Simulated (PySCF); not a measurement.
Nuclear quadrupole coupling in `N[SiH2]C[SiH2]C(F)(F)F`

C₂H₈F₃NSi₂.
Geometry (GFN2-xTB, Å), atoms numbered from 1 in this order:
```
atom  x, y, z in Å
N1     1.9688    1.1161    0.1480
Si2    1.5481   -0.4574    0.7046
C3     0.3716   -1.1945   -0.6223
Si4   -1.0865   -0.1456   -1.1806
C5    -1.9636    0.4825    0.4430
F6    -1.2572    1.4565    1.0664
F7    -2.1454   -0.4853    1.3653
F8    -3.1844    1.0093    0.2138
H9     1.2308    1.7936    0.0299
H10    2.7657    1.5659    0.5698
H11    0.8907   -0.5548    2.0131
H12    2.8011   -1.2151    0.7171
H13   -0.0077   -2.1360   -0.2231
H14    0.9596   -1.4547   -1.5009
H15   -0.7499    1.0984   -1.8742
H16   -2.1494   -0.8699   -1.8812
```

Field gradients from the PBE0/pcSseg-1 density (PySCF, non-relativistic), principal values in atomic units, ordered |Vxx| ≤ |Vyy| ≤ |Vzz|:

```json
{"atom": "N1", "Vxx": "0.3036", "Vyy": "0.6036", "Vzz": "-0.9072"}
```

Task: Find the asymmetry η = (Vxx − Vyy)/Vzz and the couplings χ = eQV/h (234.96 MHz × Q in barn × V in au), with Q(14N) = 0.02044 b.

Result: 
```json
{"atom": "N1", "environment": "silicon-bound nitrogen", "nucleus": "14N", "η": "0.33", "χzz (MHz)": "-4.357", "χxx (MHz)": "1.458", "χyy (MHz)": "2.899"}
```

The tensor is traceless: Vxx + Vyy + Vzz = 0.

Task: What is Vzz at N1 in SI units (1 au = 9.71736 × 10²¹ V/m²)?

Result: -0.9072 au = -8.816 × 10²¹ V/m².

Task: And the gradient at the other heavy atoms, for which no coupling is worked out here?

Result: 
```csv
atom,environment,Vzz (au),η
Si2,SiH2 silicon,-0.245,0.94
C3,sp3 carbon bound to silicon,-0.061,0.51
Si4,SiH2 silicon,0.426,0.06
C5,CF3 carbon,-0.559,0.03
F6,fluorine of a CF3 group,2.792,0.04
F7,fluorine of a CF3 group,2.825,0.05
F8,fluorine of a CF3 group,2.834,0.04
```

Were the hydrogens deuterons (Q(2H) = 0.00286 b), χzz would run from 105 kHz (H11) to 288 kHz (H10).

Geometry: GFN2-xTB, one conformer, isolated molecule. GFN2-xTB bond lengths can be off by several hundredths of an ångström, more for odd bonds, and the gradients follow them. These gradients aren't converged with respect to the basis.

These values come from a run that also computed NMR shieldings. Hardware: one thread of an Arm Neoverse N1, shared host with 64 logical CPUs at a one-minute load of 60. Cost: 54 s wall, 0.84 GiB resident at most.
